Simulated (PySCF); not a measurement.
# Computed NMR parameters against published values

Numbering as in the mapped SMILES `[NH2:1][C:2](=[S:3])[c:4]1[cH:5][cH:6][cH:7][n:8][cH:9]1`; H(Xn) means a hydrogen on atom n. Ha(N1) is cis to the C=O or C=S heteroatom; Hb(N1) is trans to the C=O or C=S heteroatom.

- PBE0-D3(BJ)/def2-SVP geometry
- σ from GIAO-PBE0/pcSseg-1
- code: PySCF
- isolated molecule, non-relativistic, a single conformation

Reference values: estimated from measurements, as parent shift plus tabulated substituent increment (solution, not stated per compound (mostly CDCl3 or CCl4); Pretsch, Buehlmann, Badertscher, Structure Determination of Organic Compounds, 4th ed. (2009)).
```json
{"atoms": "H(C9)", "quantity": "δ $^{1}$H", "reference": "9.27", "computed": "8.77", "computed, scaled": "8.54"}
{"atoms": "H(C7)", "quantity": "δ $^{1}$H", "reference": "8.85", "computed": "8.80", "computed, scaled": "8.57"}
{"atoms": "H(C5)", "quantity": "δ $^{1}$H", "reference": "8.29", "computed": "8.69", "computed, scaled": "8.46"}
{"atoms": "H(C6)", "quantity": "δ $^{1}$H", "reference": "7.49", "computed": "7.31", "computed, scaled": "7.15"}
```

Computed shifts are σ(ref) − σ with the named reference compound (TMS for H and C) calculated as an isolated molecule at the same level. The measured values may be among those fitted. Scaled to experiment by linear calibration (H and C: mostly CDCl3 data, vs TMS): $^{1}$H (scatter 0.21 ppm rms, 0.22 ppm with the 3 outliers that the fit left out). Occasional misses reach two or three times the rms, and more in compound classes unlike the fitted ones. H not on carbon is unscaled (vs computed TMS).

How far are the unscaled $^{1}$H shifts from the references?

Answers

Mean signed difference -0.08 ppm, mean absolute 0.28 ppm over 4 comparisons; the largest is -0.50 ppm at H(C9) (hydrogen on an aromatic CH next to a ring nitrogen).

Run time: the PBE0/pcSseg-1 NMR shielding run behind this (15 atoms in its input) took 30 s (wall time) on one thread (processor not recorded).
